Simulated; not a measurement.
All-electron atom: the americium ion Am84+ in [Ne] 3s1.

All-electron calculation, scalar-relativistic Kohn-Sham, PBE, spin-unpolarised, spherical densities, finite nucleus; Fermi nuclear charge, rms radius 5.9048 fm. Program: a radial shooting solver on a logarithmic mesh with Libxc functionals.

Energy parts (Ry):
| part | energy |
|---|---|
| total | -39973.8781 |
| kinetic | 50630.1447 |
| electron-nucleus | -92618.3638 |
| Hartree | 2408.2831 |
| exchange-correlation | -393.9422 |

Orbitals (lengths in bohr, moments of r in powers of bohr; <r^-3> diverges for s and p1/2; r(90%) holds 90 % of the orbital's charge):
1s: occ. 2; eigenvalue (Ry) -9860.746; r(90%) 0.0242; <1/r> 130.0; <r^2> 0.0002385
2s: occ. 2; eigenvalue (Ry) -2355.223; r(90%) 0.0842; <1/r> 31.07; <r^2> 0.003463
2p: occ. 6; eigenvalue (Ry) -2046.793; r(90%) 0.0824; <1/r> 25.51; <r^-3> 56240; <r^2> 0.003113
3s: occ. 1; eigenvalue (Ry) -966.6814; r(90%) 0.191; <1/r> 12.39; <r^2> 0.01954

The highest occupied level is 3s at -13152.4 eV. The density falls to 0.001 e/bohr^3 at r = 0.38 bohr.

Timing: the run behind this took 0.06 s on one thread (processor not recorded).
